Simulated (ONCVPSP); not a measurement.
## Building the ONCV potential for Sn (Z = 50) (PBE, scalar-relativistic).

Input for ONCVPSP 4.0.1:

```
# ATOM AND REFERENCE CONFIGURATION
# atsym  z   nc   nv     iexc    psfile
  Sn 50.00    8    3        4      upf
#
#   n    l    f
    1    0    2.00
    2    0    2.00
    2    1    6.00
    3    0    2.00
    3    1    6.00
    3    2   10.00
    4    0    2.00
    4    1    6.00
    4    2   10.00
    5    0    2.00
    5    1    1.50
#
# PSEUDOPOTENTIAL AND OPTIMIZATION
# lmax
    2
#
#   l,   rc,      ep,       ncon, nbas, qcut
    0    1.55    0.00    4    9    4.20
    1    1.90    0.00    3    8    4.90
    2    1.05    0.00    3    6    7.70
#
# LOCAL POTENTIAL
# lloc, lpopt,  rc(5),   dvloc0
    4    5    0.85    0.00
#
# VANDERBILT-KLEINMAN-BYLANDER PROJECTORs
# l, nproj, debl
    0    2    0.50
    1    2    1.30
    2    3    2.10
#
# MODEL CORE CHARGE
# icmod, fcfact, rcfact
    3    2.75    1.15
#
# LOG DERIVATIVE ANALYSIS
# epsh1, epsh2, depsh
   -3.00    5.00    0.02
#
# OUTPUT GRID
# rlmax, drl
    6.00    0.01
#
# TEST CONFIGURATIONS
# ncnf
    4
# nvcnf
#   n    l    f
    3
    4    2   10.00
    5    0    2.00
    5    1    2.00
#
    3
    4    2   10.00
    5    0    2.00
    5    1    1.00
#
    3
    4    2   10.00
    5    0    2.00
    5    1    0.00
#
    3
    4    2   10.00
    5    0    0.00
    5    1    0.00
#
```

Command:

```bash
oncvpsp.x < Sn.dat > Sn.out
```

Output (shortened: citation, most of the input echo, consistency checks and plot data are left out):

```
ONCVPSP  (Optimized Norm-Conservinng Vanderbilt PSeudopotential)
scalar-relativistic version 4.0.1

#   n    l    f        energy (Ha)
    1    0    2.00    -1.0663944E+03
    2    0    2.00    -1.6110515E+02
    2    1    6.00    -1.4463577E+02
    3    0    2.00    -3.1201363E+01
    3    1    6.00    -2.5819830E+01
    3    2   10.00    -1.7537016E+01
    4    0    2.00    -5.0606992E+00
    4    1    6.00    -3.4352864E+00
    4    2   10.00    -1.0881533E+00
    5    0    2.00    -5.1537620E-01
    5    1    1.50    -2.5090193E-01

Reference configufation results
  iterations    24
  all-electron total energy (Ha)   -6.17710614D+03

Begin loop to  construct optimized pseudo wave functions
and semi-local pseudopoentials for all angular momenta

WARNING wellstate: negative energy specified for n= 6 l=  0
WARNING scattering state with energy  0.25000000
WARNING will be used for the first projector

   Wellstate for l =  0  n =  6
     eigenvalue =   0.2500
     asymptotic potential =   0.7500
     half-point radius =  5.0649

Calculating optimized projector #   1

 for l=   0

    Fraction of norm inside rc  0.140411
    Optimizing pswf for qcut=   4.21 a_B^-1,  ecut=   8.87 Ha

optimize: ERROR ps0norm > uunorm, code will stop
```

The run stopped because the continuity conditions at rc already need more norm inside rc than the all-electron wave has, so norm conservation cannot be met.

The run took about 0.46 s on one core of a shared server CPU.
